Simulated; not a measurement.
A set of 12 reactions (ligand exchange), with CCSD(T)/CBS values in kJ/mol:

| reaction | ΔE |
| --- | --- |
| `ClB[CH2][SnH3]` + HI → `[SnH3][I]` + `CBCl` | -106.7 |
| `CC[Si](F)(F)F` + `F[Si](F)(F)S` → `F[Si](F)(F)S[Si](F)(F)F` + `CC` | -41.9 |
| `BC=C1CC1` + H₂S → `BS` + `C=C1CC1` | -66.4 |
| `CBCSC` + PH₃ → `CBP` + `CSC` | -19.2 |
| `O[SiH2]O[SiH](F)F` + `O[SiH2]S` → `O[SiH2]O[SiH2]S` + `O[SiH](F)F` | -3.0 |
| `[SiH3][SiH2]BC=S` + HCl → `[SiH3][SiH2]BCl` + `C=S` | -52.8 |
| `OP[SiH2][SiH3]` + `O[SiH](O)[SiH3]` → `O[SiH]([SiH3])O[SiH3]` + `OP[SiH3]` | -94.8 |
| `CB(N)[SiH2][SiH3]` + `[OH][Al]([F])[SH]` → `[F][Al]([SH])[O][SiH3]` + `CB(N)[SiH3]` | -101.0 |
| `C[SiH2]B(F)S` + `CBN` → `CBN[SiH2]C` + `FBS` | -64.8 |
| `C#[C][GaH][SH]` + HCl → `[SH][GaH][Cl]` + `C#C` | -79.4 |
| `C[CH2][Al]([F])[Br]` + CH₃NH₂ → `C[NH][Al]([F])[Br]` + `CC` | -97.4 |
| `FC1([SiH3])C=C1` + `[OH][GeH]` → `[SiH3][O][GeH]` + `FC1C=C1` | -102.2 |

Gas-phase electronic energies from the program, PBE0-D4/def2-TZVP geometries. CCSD(T)/CBS is the MP2 limit (def2-TZVPP, def2-QZVPP) plus CCSD(T) − MP2 in def2-TZVPP, frozen cores. This one scheme is used for every species. Functionals use def2-TZVPP. B3LYP here is the variant with VWN-RPA as its local correlation; programs differ in this. def2 core potentials past Kr. For Br, Ga, Ge, I, Sn outer-core shells are correlated without core-valence functions, which leaves a few kJ/mol of doubt a bond. Scalar relativity is left out up to krypton. One conformer a species, not always the lowest. Close contacts that the SMILES don't draw, and that count in the energies: S···B 2.18 Å in `[SiH3][SiH2]BC=S`.

Task: Give the mean, mean absolute and largest difference (level minus CCSD(T)/CBS, kJ/mol) for: r2SCAN-D4, PBE0-D4, B3LYP-D4, ωB97X-V, ωB97M-V, PBE, MP2/def2-TZVPP, CCSD/def2-TZVPP, HF/def2-QZVPP, MP2/def2-QZVPP, SCS-MP2/def2-QZVPP, HF/CBS(def2), MP2/CBS(def2), CCSD/CBS(def2). (An estimate is asked.)

Result: the program gave:
```json
{"level": "r2SCAN-D4", "mean": "1.7", "mean absolute": "5.2", "largest": "15.9"}
{"level": "PBE0-D4", "mean": "4.8", "mean absolute": "7.3", "largest": "18.3"}
{"level": "B3LYP-D4", "mean": "-0.9", "mean absolute": "2.1", "largest": "-5.3"}
{"level": "ωB97X-V", "mean": "-0.3", "mean absolute": "1.9", "largest": "-4.8"}
{"level": "ωB97M-V", "mean": "-0.1", "mean absolute": "1.9", "largest": "4.8"}
{"level": "PBE", "mean": "8.2", "mean absolute": "11.0", "largest": "27.4"}
{"level": "MP2/def2-TZVPP", "mean": "-0.9", "mean absolute": "4.0", "largest": "8.4"}
{"level": "CCSD/def2-TZVPP", "mean": "-1.2", "mean absolute": "4.2", "largest": "-10.2"}
{"level": "HF/def2-QZVPP", "mean": "-15.7", "mean absolute": "18.9", "largest": "-41.1"}
{"level": "MP2/def2-QZVPP", "mean": "-1.7", "mean absolute": "3.3", "largest": "-7.3"}
{"level": "SCS-MP2/def2-QZVPP", "mean": "-4.1", "mean absolute": "4.9", "largest": "-13.6"}
{"level": "HF/CBS(def2)", "mean": "-15.8", "mean absolute": "19.1", "largest": "-41.1"}
{"level": "MP2/CBS(def2)", "mean": "-1.9", "mean absolute": "3.1", "largest": "-6.8"}
{"level": "CCSD/CBS(def2)", "mean": "-2.2", "mean absolute": "3.1", "largest": "-8.4"}
```

The largest T1 diagnostic in the set is 0.020, for `[SiH3][SiH2]BC=S` (customary mark 0.02).

CCSD(T)/CBS is a level of theory with its own doubt, and the functionals carry their triple-zeta basis error, so these figures describe this set and don't rank the functionals.

Wall-clock times of runs on species here (2 to 15 atoms): PBE0-D4/def2-TZVPP single point (46 runs), 0.2 to 10 s each on 2 to 4 threads, plus one NVIDIA H100 GPU for one of the runs; r2SCAN-D4/def2-TZVPP single point (46 runs), 0.45 to 13 s each on 2 to 4 threads, plus one NVIDIA H100 GPU for one of the runs; B97M-V/def2-TZVPP single point (39 runs), 0.55 to 22 s each on 2 to 4 threads, plus one NVIDIA H100 GPU for one of the runs; CCSD(T)/def2-QZVPP single point (12 runs), 0.95 s to 4.8 min each on 2 threads, plus one NVIDIA H100 GPU for 3 of the runs; PBE0-D4/def2-TZVP relaxation (46 runs), 0.6 to 96 s each on 2 to 4 threads, plus one NVIDIA H100 GPU for 3 of the runs; PBE0-D4/def2-TZVP vibrational analysis (39 runs), 1.5 s to 5.7 min each on 2 to 4 threads, plus one NVIDIA H100 GPU for 3 of the runs. They ran on various AMD EPYC, Arm Neoverse and Intel Xeon processors (where recorded). Some hosts and some GPUs were shared, so the times are rough. The program was a development build.
